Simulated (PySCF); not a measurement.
The PySCF input:
```python
from pyscf import gto, scf, dft

mol = gto.Mole()
mol.atom = '''
    C     1.135064   -0.038065   -0.147784
    N     0.492733   -1.140318   -0.208320
    N    -0.858335   -0.646374    0.024694
    C    -0.626758    0.763636    0.264832
    N     0.524270    1.097982   -0.152386
    H    -1.659087   -1.226640    0.143646
    H    -1.646826    1.425522    0.415661
'''
mol.basis = 'sto-3g'
mol.charge = 0
mol.spin = 1
mol.verbose = 4
mol.build()

mf = dft.UKS(mol)
mf.xc = 'pbe0'
mf.kernel()
g = mf.nuc_grad_method()
grad = g.kernel()
```

Q: Predict the <S^2> from PBE0/STO-3G, gradient (PySCF).

A: 0.758

Q: Predict the Mulliken (on the basis functions themselves) charges in atom order from PBE0/STO-3G, gradient.

A: C1 0.16, N2 -0.17, N3 -0.22, C4 0.13, N5 -0.26, H6 0.26, H7 0.10

Q: Predict the nuclear repulsion energy from PBE0/STO-3G, gradient.

A: 155.7435 Eh

Q: Give the dipole moment at the level PBE0/STO-3G, gradient.

A: 3.28 D

Q: Predict the HOMO energy from PBE0/STO-3G, gradient.

A: -5.35 eV

These values belong to the state on which the SCF converged, which isn't shown to be the lowest.
